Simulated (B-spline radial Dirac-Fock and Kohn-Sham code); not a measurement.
## Fm⁷⁺: non-radiative channels of the L2 vacancy

System: the Fm⁷⁺ ion in the configuration 1s2 2s2 2p6 3s2 3p6 3d10 4s2 4p6 4d10 4f14 5s2 5p6 5d10 5f7 6s2 6p6.

These are calculated numbers from a radial atomic solver; the model is independent-particle radiative and Coulomb Auger rates from relativistic LDA hole-state orbitals, with Dirac-Fock energies. Kinetic energies are configuration averages from the vacuum level; the two-hole energies are estimated from single-hole states.

| transition | kinetic energy (eV) | width (meV) | share (%) |
| --- | --- | --- | --- |
| L2-L3M3 | 94.93 | 219 | 3.7 |
| L2-L3M4 | 731.1 | 1300 | 22.2 |
| L2-L3M5 | 1005.7 | 279 | 4.8 |
| L2-L3N2 | 3817.1 | 272 | 4.6 |
| L2-L3N4 | 4512.6 | 269 | 4.6 |
| L2-M1M2 | 12411.2 | 166 | 2.8 |
| L2-M2M2 | 12815.4 | 162 | 2.8 |
| L2-M2M3 | 14206.0 | 368 | 6.3 |
| L2-M2M4 | 14866.7 | 157 | 2.7 |
| L2-M2M5 | 15116.4 | 215 | 3.7 |
| L2-M3M4 | 16235.1 | 176 | 3.0 |
| L2-M4M4 | 16883.3 | 118 | 2.0 |
| L2-M4M5 | 17144.2 | 472 | 8.1 |
| L2-M2N3 | 18287.2 | 97.3 | 1.7 |
| L2-M4N5 | 20697.0 | 113 | 1.9 |
| L2-M5N4 | 20889.2 | 83.0 | 1.4 |

Coster-Kronig rates are the weakest part of this model and often come out 1.5 to 2.5 times too large. The listed channels hold 76 % of the non-radiative rate. Summed by principal shells, of 5.85 eV in all: LMM 32.7 %, LLM 30.7 %, LMN 15.0 %, LLN 12.0 %, LMO 3.5 %, LLO 2.7 %.
